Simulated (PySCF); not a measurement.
CSi (SMILES [C]=[Si]), triplet (typed; the unrestricted solution is spin-contaminated), at a GFN2-xTB geometry.

Input for PySCF:
```python
from pyscf import gto, scf, solvent

mol = gto.M(
    atom='''
Si   -0.00000000   -0.00000000   -0.51650126
C     0.00000000    0.00000000    1.20516961
''',
    basis='aug-cc-pvdz',
    spin=2,
    verbose=4,
)

mf = scf.UHF(mol)
mf = mf.PCM()
mf.with_solvent.method = 'SS(V)PE'
mf.with_solvent.eps = 32.613
mf.kernel()
```

What does this run give for the nuclear repulsion energy, total energy, <S^2>?


The nuclear repulsion energy is 25.8185 Eh, the total energy is -326.6294 Eh and the <S^2> is 2.514.

These values belong to the state on which the SCF converged, which isn't shown to be the lowest.
